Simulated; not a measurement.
## Which method gave which barrier?

Saddle point of CH5BClN, closed shell (CH₅BClN ([CH3][B]([NH2])[Cl]) → BNHCl ([NH][B][Cl]) + CH₄; bonds formed: C2–H4; bonds broken: B1–C2, N3–H4), PBE0-D4/def2-TZVP structure:

```csv
atom,x (Å),y (Å),z (Å)
B1,-0.5709,-0.4626,-0.3248
C2,0.5446,0.9076,0.1156
N3,-0.2551,-1.5246,0.4082
H4,0.5002,-0.2786,0.5668
Cl5,-1.6941,0.0734,-1.5739
H6,0.9797,1.1196,-0.8579
H7,-0.1858,1.6525,0.4220
H8,1.3663,0.9488,0.8478
H9,-0.6849,-2.4362,0.3964
```

Basis: def2-TZVPP, with def2-QZVPP for the basis limit; cores frozen in the correlated methods. Extrapolation: Hartree–Fock as exp(−7.88 √X), correlation as X^−2.97. Four methods, as single points on the PBE0-D4 structures, gave these electronic barriers from the start structure: 3.179, 3.497, 3.592, 4.397 eV.

Problem. The methods were, in alphabetical order, HF, MP2, r2SCAN-D4, SPW92. Which gave which? (A judgement: the text doesn't fix the answer.)

Solution. By the calculation: SPW92 3.179; r2SCAN-D4 3.497; MP2 3.592; HF 4.397 eV. For comparison, CCSD(T) at an estimated basis limit (MP2 extrapolated from triple and quadruple zeta, plus CCSD(T) − MP2 in triple zeta) gives 3.674 eV.

No T1 diagnostic of these runs exceeds 0.013.

Labels in which every atom is bracketed show which atoms are joined, not bond orders.

For scale, one of the runs: CCSD(T)/def2-TZVPP, 205 basis functions, launched by `dft run in.yaml --threads 4 --pin off --events-out ev --progress --plain --max-ram 9574MiB`. Time: 40 s of wall clock on 4 CPU threads of an Arm Neoverse V1; the host was shared. Peak host memory: 2.7 GiB.
